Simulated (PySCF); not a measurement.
Stepwise substitution at one centre (B N(CH3)2-H). Isolated molecules, 0 K electronic values unless said otherwise. One relaxed conformer stands for each flexible species; it need not be the lowest. Strings in code marks are SMILES.

The HOMO from two functionals at the same geometries (PBE0-D4/def2-SVP), both in PySCF: PBE-D3(BJ)/def2-TZVP and B3LYP-D3(BJ)/def2-TZVP. B3LYP has the VWN-RPA correlation part, as in Gaussian. 

```csv
species,B3LYP-D3(BJ)/def2-TZVP (eV)
0 of 3 N(CH3)2 replaced by H,-5.66
1 of 3 N(CH3)2 replaced by H,-5.69
2 of 3 N(CH3)2 replaced by H,-7.22
3 of 3 N(CH3)2 replaced by H,-9.70
```

### Question
What does PBE-D3(BJ)/def2-TZVP give for each?

### Answer

- 0 of 3 N(CH3)2 replaced by H: -4.61
- 1 of 3 N(CH3)2 replaced by H: -4.66
- 2 of 3 N(CH3)2 replaced by H: -6.21
- 3 of 3 N(CH3)2 replaced by H: -8.44
Over these rows, drawn at random from the members with no instability flagged (it was tested for open shells, ions and some series alone), PBE minus B3LYP-D3(BJ): mean +1.08 eV, from +1.00 eV to +1.25 eV.
